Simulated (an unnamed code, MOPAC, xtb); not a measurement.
Bond stretch in OBe, triplet (an excited spin state: the ground state is a singlet).

- PM7, unrestricted, heats of formation (MOPAC)
- ROHF/cc-pVDZ (unnamed code)
- ROCCSD = CCSD on ROHF/cc-pVDZ, frozen core run with the unnamed code
- GFN1-xTB (xtb)

Energies are in kcal/mol, each relative to the lowest point of its own curve between 1.25 and 1.84 Å, where full CI is lowest.

```json
[
 {"R / Å": "1.16", "PM7": "81.7", "ROHF": "60.1", "ROCCSD": "64.1", "GFN1-xTB": "40.7"},
 {"R / Å": "1.25", "PM7": "37.9", "ROHF": "25.5", "ROCCSD": "28.4", "GFN1-xTB": "14.2"},
 {"R / Å": "1.34", "PM7": "13.2", "ROHF": "7.8", "ROCCSD": "9.5", "GFN1-xTB": "3.4"},
 {"R / Å": "1.41", "PM7": "3.6", "ROHF": "1.7", "ROCCSD": "2.5", "GFN1-xTB": "0.4"},
 {"R / Å": "1.48", "PM7": "0.0", "ROHF": "0.0", "ROCCSD": "0.0", "GFN1-xTB": "0.0"},
 {"R / Å": "1.54", "PM7": "0.5", "ROHF": "1.1", "ROCCSD": "0.4", "GFN1-xTB": "1.5"},
 {"R / Å": "1.60", "PM7": "3.4", "ROHF": "4.0", "ROCCSD": "2.6", "GFN1-xTB": "4.1"},
 {"R / Å": "1.62", "PM7": "4.7", "ROHF": "5.2", "ROCCSD": "3.6", "GFN1-xTB": "5.1"},
 {"R / Å": "1.68", "PM7": "9.8", "ROHF": "9.6", "ROCCSD": "7.4", "GFN1-xTB": "8.6"},
 {"R / Å": "1.76", "PM7": "18.2", "ROHF": "16.7", "ROCCSD": "13.6", "GFN1-xTB": "13.9"},
 {"R / Å": "1.84", "PM7": "27.7", "ROHF": "24.6", "ROCCSD": "20.6", "GFN1-xTB": "19.6"},
 {"R / Å": "1.93", "PM7": "38.6", "ROHF": "34.0", "ROCCSD": "28.8", "GFN1-xTB": "26.2"},
 {"R / Å": "2.03", "PM7": "50.4", "ROHF": "44.6", "ROCCSD": "37.9", "GFN1-xTB": "33.5"},
 {"R / Å": "2.20", "PM7": "67.4", "ROHF": "62.1", "ROCCSD": "51.9", "GFN1-xTB": "45.4"},
 {"R / Å": "2.37", "PM7": "79.0", "ROHF": "65.7", "ROCCSD": "59.2", "GFN1-xTB": "56.0"},
 {"R / Å": "2.57", "PM7": "86.5", "ROHF": "—", "ROCCSD": "63.9", "GFN1-xTB": "66.6"},
 {"R / Å": "2.86", "PM7": "91.1", "ROHF": "—", "ROCCSD": "65.5", "GFN1-xTB": "78.0"},
 {"R / Å": "3.17", "PM7": "92.8", "ROHF": "—", "ROCCSD": "65.6", "GFN1-xTB": "86.0"}
]
```

At the longest distance, 3.17 Å, PM7 lies highest above its minimum (92.8 kcal/mol) and ROCCSD lowest (65.6 kcal/mol).

A dash means that the run gave no value there, or that the column was ended at a point which the program doubted or which failed a test of continuity chosen for this set; such a test can also cut sound points.

The scan ran from 1.16 to 5.49 Å; beyond the distances shown full CI changes its symmetry label. The T1 diagnostic of CCSD on the restricted reference of ROCCSD exceeds 0.045 at 2.03 to 2.57 Å.
